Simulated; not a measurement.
The berkelium ion Bk+, configuration [Rn] 5f9 7s1. All-electron calculation, scalar-relativistic Kohn-Sham, r2SCAN, spin-polarised, spherical densities, finite nucleus; open shells are filled with parallel spins first (spin-orbit coupling, left out, can overturn this in heavy ions); meta-GGA in the generalised Kohn-Sham scheme; Fermi nuclear charge, rms radius 5.82 fm (estimated from 0.836 A^(1/3) + 0.57 fm). Program: a radial shooting solver on a logarithmic mesh with Libxc functionals.

Radial electron density D(r) = 4 pi r^2 rho(r):

```
   r/bohr * D(r) (the largest magnitude, 188, reaches the edge; | marks zero)
0.0005166 |   *
0.0007114 |     *
0.0009797 |       *
 0.001349 |           *
 0.001858 |                *
 0.002559 |                       *
 0.003524 |                              *
 0.004852 |                                     *
 0.006682 |                                        *
 0.009203 |                                        *
  0.01267 |                                     *
  0.01745 |                                    *
  0.02403 |                                           *
   0.0331 |                                                      *
  0.04558 |                                                      *
  0.06277 |                                             *
  0.08644 |                                                *
    0.119 |                                                     *
   0.1639 |                                      *
   0.2258 |                                     *
   0.3109 |                                    *
   0.4282 |                  *
   0.5896 |             *
    0.812 |          *
    1.118 |     *
     1.54 |  *
    2.121 |*
     2.92 *
    4.022 *
    5.539 *
    7.627 *
     10.5 *
```

D(r) has 4 maxima, at r = 0.00766, 0.0392, 0.111, 0.269 bohr, and minima at 0.0159, 0.0691, 0.192 bohr, inside which lie 1.82, 10.76, 30.15 electrons.

Time and hardware: the run behind this took 0.29 s of wall time on one thread (processor not recorded).
